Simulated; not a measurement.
Results of a calculation; reference values are marked as such.
Dispersion coefficients C6 (hartree bohr^6) between ground-configuration atoms and ions, from the Casimir-Polder integral (3/pi) of alpha_A(iw) alpha_B(iw). Level of theory: scalar-relativistic Kohn-Sham, exchange-only LDA, spin-polarised, spherical densities, finite nucleus; open shells are filled with parallel spins first (spin-orbit coupling, left out, can overturn this in heavy ions); Fermi nuclear charge, rms radius of each element as measured or else 0.836 A^(1/3) + 0.57 fm (a radial shooting solver on a logarithmic mesh with Libxc functionals). Response by self-consistent Sternheimer equations with the Hartree and adiabatic exchange-only LDA kernel, the relativistic mass of each level held fixed and spin-orbit coupling left out. For heavy and open-shell atoms this level of theory can miss by tens of per cent.

| C6 | Al2+ | Cf+ | Rf | Se |
|---|---|---|---|---|
| Al2+ | 33.45 |  |  |  |
| Cf+ | 125.7 | 481.6 |  |  |
| Rf | 216.4 | 826.2 | 1460 |  |
| Se | 91.35 | 344.8 | 581.6 | 257.1 |

Static polarisabilities (bohr^3): Al2+ ([Ne] 3s1) 12.80, Cf+ ([Rn] 5f10 7s1) 53.28, Rf ([Rn] 5f14 6d2 7s2) 127.5, Se ([Ar] 3d10 4s2 4p4) 30.31. The combination rule 2 Ca Cb / ((alpha_b/alpha_a) Ca + (alpha_a/alpha_b) Cb) gives 341.1 for Cf+-Se, against 344.8 from the integral.

Time and hardware: 4 timed runs behind this took 0.35 to 2.8 s of wall time each, on one thread (processor not recorded).
